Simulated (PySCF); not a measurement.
Orbital picture of BAt

revPBE at R = 2.238 Å; B def2-SVP, At def2-SVP with ECP60; scalar-relativistic core potentials (PySCF 2.14). State: ¹Σ⁺ (singlet), closed shell. Only the outer orbitals are listed, counted within each symmetry, core potentials removing the inner ones.

```tsv
orbital	occ.	ε (eV)	on B (%)	main shells (%)
5σ	2	-19.79	5	95 At s
6σ	2	-10.80	55	50 B s, 41 At p
3π	2	-7.14	10	89 At p, 10 B p
3π	2	-7.14	10	89 At p, 10 B p
7σ	2	-5.94	71	46 B s, 29 At p, 25 B p
4π	0	-3.14	86	86 B p, 10 At p
4π	0	-3.14	86	86 B p, 10 At p
8σ	0	-0.46	59	60 B p, 34 At p
```

Which are the highest filled and the lowest empty level, where do they sit, and how wide is the gap?

Highest filled 7σ at -5.94 eV (in %: 46 B s, 29 At p, 25 B p); lowest empty 4π at -3.14 eV (in %: 86 B p, 10 At p); the gap at revPBE is 2.80 eV.

```
bond order (Mayer)                              : 1.51
⟨S²⟩                                            : 0.000
charge on B (Mulliken, basis-dependent)         : -0.02
charge on B (Löwdin, basis-dependent)           : -0.23
dipole moment (positive dipole means B(−)At(+)) : 1.70 D
```

Spin–orbit coupling is left out, which matters for elements this heavy, above all for dissociation energies.
